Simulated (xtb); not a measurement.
xtb input (GFN1-xTB):

```bash
xtb mol.xyz --gfn 1 --sp --chrg 0 --uhf 1
```
mol.xyz:
```
4

F     -1.36853232     0.02754477    -1.59234489
C     -1.07768948     0.03619041    -0.29550993
Cl    -1.90588858    -1.19689563     0.57703619
I      0.96571761     0.37513548     0.11876507
```

End of the output:

```
         :::::::::::::::::::::::::::::::::::::::::::::::::::::
         ::                     SUMMARY                     ::
         :::::::::::::::::::::::::::::::::::::::::::::::::::::
         :: total energy             -15.378756170942 Eh    ::
         :: gradient norm              0.018293752434 Eh/a0 ::
         :: HOMO-LUMO gap              2.833598025105 eV    ::
         ::.................................................::
         :: SCC energy               -15.404725324413 Eh    ::
         :: -> electrostatic           0.015210335838 Eh    ::
         :: repulsion energy           0.027360255827 Eh    ::
         :: dispersion energy         -0.001391102356 Eh    ::
         :: halogen bond corr.         0.000000000000 Eh    ::
         :: add. restraining           0.000000000000 Eh    ::
         :: total charge              -0.000000000000 e     ::
         :::::::::::::::::::::::::::::::::::::::::::::::::::::

           -------------------------------------------------
          |                Property Printout                |
           -------------------------------------------------

    * Orbital Energies and Occupations

         #    Occupation            Energy/Eh            Energy/eV
      -------------------------------------------------------------
         1        2.0000           -0.9307096             -25.3259
         2        2.0000           -0.9074955             -24.6942
         3        2.0000           -0.8807673             -23.9669
         4        2.0000           -0.6496636             -17.6782
         5        2.0000           -0.5980905             -16.2749
         6        2.0000           -0.5931369             -16.1401
         7        2.0000           -0.5794442             -15.7675
         8        2.0000           -0.5099567             -13.8766
         9        2.0000           -0.4970158             -13.5245
        10        2.0000           -0.4765502             -12.9676
        11        2.0000           -0.4499129             -12.2428
        12        2.0000           -0.4425456             -12.0423
        13        1.0000           -0.3627519              -9.8710 (HOMO)
        14                         -0.2586191              -7.0374 (LUMO)
        15                         -0.1867603              -5.0820
        16                         -0.1021266              -2.7790
        17                         -0.0945223              -2.5721
Note: The following floating-point exceptions are signalling: IEEE_DENORMAL
normal termination of xtb
        18                         -0.0922996              -2.5116
        19                         -0.0714937              -1.9454
        20                         -0.0595215              -1.6197
        21                         -0.0571138              -1.5541
        22                         -0.0515536              -1.4028
        23                         -0.0235323              -0.6403
        24                          0.1110134               3.0208
       ...                                ...                  ...
        26                          0.2627922               7.1509
      -------------------------------------------------------------
                  HL-Gap            0.1041328 Eh            2.8336 eV
             Fermi-level           -0.3566671 Eh           -9.7054 eV

  Mulliken/CM5 charges         n(s)   n(p)   n(d)
     1F    -0.22076 -0.24565   1.826  5.395  0.000
     2C     0.26034  0.25693   1.161  2.579  0.000
     3Cl   -0.05717 -0.05734   1.945  5.104  0.008
     4I     0.01758  0.04606   1.987  4.953  0.042

Wiberg/Mayer (AO) data.
largest (>0.10) Wiberg bond orders for each atom

 ---------------------------------------------------------------------------
     #   Z sym  total        # sym  WBO       # sym  WBO       # sym  WBO
 ---------------------------------------------------------------------------
     1   9 F    1.151 --     2 C    1.034
     2   6 C    3.325 --     4 I    1.155     3 Cl   1.136     1 F    1.034
     3  17 Cl   1.275 --     2 C    1.136
     4  53 I    1.300 --     2 C    1.155
 ---------------------------------------------------------------------------

Topologies differ in total number of bonds
Writing topology from bond orders to xtbtopo.mol

 dipole moment from electron density (au)
     X       Y       Z
   0.4240   0.0087   0.2913  total (Debye):    1.308

           -------------------------------------------------
          | TOTAL ENERGY              -15.378756170942 Eh   |
          | GRADIENT NORM               0.018293752434 Eh/α |
          | HOMO-LUMO GAP               2.833598025105 eV   |
           -------------------------------------------------

------------------------------------------------------------------------
------------------------------------------------------------------------
 total:
 SCF:
```
